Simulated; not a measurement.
Values are calculated unless marked as measured or tabulated.
Trend from Hf+ to Rn+: ionisation energy by Delta-SCF between NIST ground configurations, and size. Level of theory: Dirac Kohn-Sham, PBE, spin-unpolarised, spherical densities, point nucleus; open shells fill j = l - 1/2 first (a radial shooting solver on a logarithmic mesh with Libxc functionals).

species       configuration  configuration of the ion  IE (eV)  NIST (eV)       kind  outermost  <r> outermost (bohr)
Hf+       [Xe] 4f14 5d1 6s2             [Xe] 4f14 5d2   15.309      14.61     theory      6s1/2                  3.12
Ta+       [Xe] 4f14 5d3 6s1             [Xe] 4f14 5d3   14.862       16.2  semi-emp.      6s1/2                  3.09
W+        [Xe] 4f14 5d4 6s1             [Xe] 4f14 5d4   15.542       16.4  semi-emp.      6s1/2                  2.98
Re+       [Xe] 4f14 5d5 6s1             [Xe] 4f14 5d5   16.214       16.6  semi-emp.      6s1/2                  2.88
Os+       [Xe] 4f14 5d6 6s1             [Xe] 4f14 5d6   16.834         17  semi-emp.      6s1/2                  2.79
Ir+       [Xe] 4f14 5d7 6s1             [Xe] 4f14 5d7   17.412       17.0  semi-emp.      6s1/2                  2.71
Pt+           [Xe] 4f14 5d9             [Xe] 4f14 5d8   19.328       18.6       exp.      5d5/2                  1.68
Au+          [Xe] 4f14 5d10             [Xe] 4f14 5d9   20.547      20.20       exp.      5d5/2                  1.61
Hg+      [Xe] 4f14 5d10 6s1            [Xe] 4f14 5d10   18.985     18.757       exp.      6s1/2                  2.51
Tl+                    [Hg]        [Xe] 4f14 5d10 6s1   20.786     20.428       exp.      6s1/2                  2.39
Pb+                [Hg] 6p1                      [Hg]   14.828     15.032       exp.      6p1/2                  2.79
Bi+                [Hg] 6p2                  [Hg] 6p1   16.653     16.703       exp.      6p1/2                  2.60
Po+                [Hg] 6p3                  [Hg] 6p2   15.729         19  semi-emp.      6p3/2                  2.74
At+                [Hg] 6p4                  [Hg] 6p3   17.411      17.88  semi-emp.      6p3/2                  2.58
Rn+                [Hg] 6p5                  [Hg] 6p4   19.057       19.0     theory      6p3/2                  2.44

Reference values: NIST Atomic Spectra Database (exp. = measured, semi-emp. = semi-empirical, theory = theoretical value adopted there). Spin polarisation and multiplet splitting are left out, so open shells lie too high by an amount that depends on their filling.

Beside tabulated values, note that spin-unpolarised runs miss the spin-polarisation part of the exchange energy of open shells.

Time and hardware: 30 timed runs behind this needed 0.19 to 0.23 s of wall time each (median 0.21 s), on one thread (processor not recorded).
